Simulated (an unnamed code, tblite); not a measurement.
Cost and result up the ladder for trans-NiH2(CO)2 (C₂H₂NiO₂) (7 atoms). Charge 0, multiplicity 1. Geometry: PBE-D4/def2-SVP.

```xyz
7

Ni   -0.0059    0.0065    0.0019
H     0.5620   -0.2424    1.3789
C     1.2368    1.2082   -0.2925
O     2.0573    1.9943   -0.4878
H    -0.5746    0.2559   -1.3746
C    -1.2357   -1.2093    0.2921
O    -2.0400   -2.0132    0.4820
```

The unnamed code on 2 threads of Intel Xeon Platinum 8375C on a shared host; xTB runs through tblite. Times are rough, summed over both states, and most runs start from the orbitals of an earlier one. B2PLYP/def2-TZVP serves as the yardstick here, not as an exact answer. The other state is a doublet.

The xTB rows come from tblite. Correlated methods freeze 9 core orbitals; core or outer-core shells of Ni are correlated, in sets that lack core-valence functions. HOMO above LUMO, or a gap near zero within one spin, warns that the state may not be the lowest or that an electron is smeared out.

Correlated methods converge slowly with the basis.

Raw xTB energies of ions are shifted by several eV.

| level | functions | wall time |
| --- | --- | --- |
| GFN2-xTB | 27 | – |
| GFN1-xTB | 29 | – |
| revPBE-D4/def2-TZVP | 181 | 9.8 s |
| PBE-D4/def2-TZVP | 181 | 10 s |
| r2SCAN-D4/def2-TZVP (with forces) | 181 | 17 s |
| CAM-B3LYP-D4/def2-TZVP | 181 | 20 s |
| B2PLYP/def2-TZVP | 181 | 24 s |
| PBE0-D4/def2-TZVP (with forces) | 181 | 27 s |
| r2SCAN0-D4/def2-TZVP | 181 | 33 s |
| r2SCANh-D4/def2-TZVP | 181 | 33 s |

(1) Estimate what each level gives for the vertical IE (eV).

Answers

(1) 
```json
{"level": "GFN2-xTB", "vertical IE (eV)": "14.87", "difference from B2PLYP/def2-TZVP (eV)": "4.78", "remarks": "–"}
{"level": "GFN1-xTB", "vertical IE (eV)": "15.68", "difference from B2PLYP/def2-TZVP (eV)": "5.59", "remarks": "–"}
{"level": "revPBE-D4/def2-TZVP", "vertical IE (eV)": "9.92", "difference from B2PLYP/def2-TZVP (eV)": "-0.18", "remarks": "gap within one spin near zero (+1 doublet)"}
{"level": "PBE-D4/def2-TZVP", "vertical IE (eV)": "9.96", "difference from B2PLYP/def2-TZVP (eV)": "-0.13", "remarks": "gap within one spin near zero (+1 doublet)"}
{"level": "r2SCAN-D4/def2-TZVP (with forces)", "vertical IE (eV)": "9.78", "difference from B2PLYP/def2-TZVP (eV)": "-0.31", "remarks": "–"}
{"level": "CAM-B3LYP-D4/def2-TZVP", "vertical IE (eV)": "9.70", "difference from B2PLYP/def2-TZVP (eV)": "-0.39", "remarks": "–"}
{"level": "B2PLYP/def2-TZVP", "vertical IE (eV)": "10.10", "difference from B2PLYP/def2-TZVP (eV)": "0.00", "remarks": "test for broken spin undecided (singlet)"}
{"level": "PBE0-D4/def2-TZVP (with forces)", "vertical IE (eV)": "9.51", "difference from B2PLYP/def2-TZVP (eV)": "-0.58", "remarks": "–"}
{"level": "r2SCAN0-D4/def2-TZVP", "vertical IE (eV)": "9.30", "difference from B2PLYP/def2-TZVP (eV)": "-0.80", "remarks": "–"}
{"level": "r2SCANh-D4/def2-TZVP", "vertical IE (eV)": "9.59", "difference from B2PLYP/def2-TZVP (eV)": "-0.51", "remarks": "–"}
```
